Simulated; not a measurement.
Reactions of `NBC1BC1`.

Calculated with an electronic-structure code (gas phase, PBE0-D4/def2-TZVP geometries, no zero-point term in ΔE). CBS: MP2 limit from def2 TZ/QZ plus the TZ coupled-cluster correction, frozen cores. DFT in def2-TZVPP. def2 core potentials past Kr. For Sn outer-core shells are correlated without core-valence functions, which leaves a few kJ/mol of doubt a bond. One conformer a species, not always the lowest.

| reaction | HF/CBS(def2) (kJ/mol) | B2PLYP (kJ/mol) | ωB97X-V (kJ/mol) | CCSD(T)/CBS(def2) (kJ/mol) |
| --- | --- | --- | --- | --- |
| `NBC1BC1` + `C=C[CH2][SnH3]` → `N[BH][SnH3]` + `C=CCC1BC1` | 61 | 64 | 57 | 60 |
| `NBC1BC1` + `CC(=N)Cl` → `N=C(Cl)BN` + `CC1BC1` | 39 | 36 | 37 | 35 |
| `NBC1BC1` + `C=C[SiH2]Cl` → `C=C[SiH2]BN` + `ClC1BC1` | 230 | 217 | 213 | 217 |
| `NBC1BC1` + `CC(N)S` → `NBC(N)S` + `CC1BC1` | 44 | 42 | 43 | 45 |

Largest T1 diagnostic: 0.014, for `N=C(Cl)BN`.

Wall-clock times of runs on species here: PBE0-D4/def2-TZVP vibrational analysis (9 runs), 54 s to 13 min each. They ran on 2 to 4 threads of various Arm Neoverse and Intel Xeon processors (where recorded). Some shared hosts; development build.
